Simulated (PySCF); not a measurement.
Isomers of C5H8O2, one GFN2-xTB conformer each. Single-point energies are computed at PBE0/pcSseg-1 (PySCF, gas phase, no added dispersion term), electronic only.

```
         SMILES  GFN2-xTB relative energy (kcal/mol)
  C/C=C\C(=O)OC                                  0.0
CO[C@@H]1C=COC1                                  7.6
  CO/C=C/C(C)=O                                 11.2
    C=COC(=C)CO                                 30.9
```

Conformers: `[CH3:1]/[CH:2]=[CH:3]\[C:4](=[O:5])[O:6][CH3:7]` with C2–C3–C4–O5 0°, C3–C4–O6–C7 180°; `[CH3:1][O:2][C@@H:3]1[CH:4]=[CH:5][O:6][CH2:7]1` with C1–O2–C3–C4 -76°; `[CH3:1][O:2]/[CH:3]=[CH:4]/[C:5]([CH3:6])=[O:7]` with C1–O2–C3–C4 0°, C3–C4–C5–C6 0°; `[CH2:1]=[CH:2][O:3][C:4](=[CH2:5])[CH2:6][OH:7]` with C1–C2–O3–C4 160°, C2–O3–C4–C5 -21°, O3–C4–C6–O7 -53°, C4–C6–O7–H 51°.

Task: What does PBE0/pcSseg-1 give for the same structures?

Result: 
```tsv
SMILES	PBE0/pcSseg-1 E (Eh)	PBE0/pcSseg-1 (kcal/mol)	GFN2-xTB (kcal/mol)	point group
C/C=C\C(=O)OC	-345.35385	0.0	0.0	near Cs
CO/C=C/C(C)=O	-345.33090	14.4	11.2	Cs
CO[C@@H]1C=COC1	-345.30972	27.7	7.6	C1
C=COC(=C)CO	-345.29322	38.0	30.9	C1
```

Both levels put the same isomer lowest; measured from each level's own lowest isomer, the values differ by up to 20.1 kcal/mol (CO[C@@H]1C=COC1: 7.6 against 27.7). As drawn, the lowest has a C=O bond and a C(=O)–O unit, which the highest lacks; the highest has an O–H bond, which the lowest lacks.

Task: Which frontier levels, dipoles and rotational constants go with these structures?

Result: 
| SMILES | HOMO (eV, PBE0/pcSseg-1) | LUMO (eV) | dipole (D) | A, B, C (MHz) |
| --- | --- | --- | --- | --- |
| C/C=C\C(=O)OC | -7.81 | -1.13 | 1.20 | 7539, 1515, 1281 |
| CO/C=C/C(C)=O | -7.10 | -1.09 | 3.53 | 6591, 1328, 1121 |
| CO[C@@H]1C=COC1 | -6.48 | 0.57 | 1.77 | 6490, 1945, 1628 |
| C=COC(=C)CO | -6.84 | -0.07 | 1.67 | 4672, 1705, 1326 |

Run times: 4 timed runs behind this (PBE0/pcSseg-1 NMR shielding; inputs of 15 atoms) took 13 to 23 s of wall time each, on one thread of various AMD EPYC, Arm Neoverse and Intel Xeon processors. The hosts were shared with other jobs.
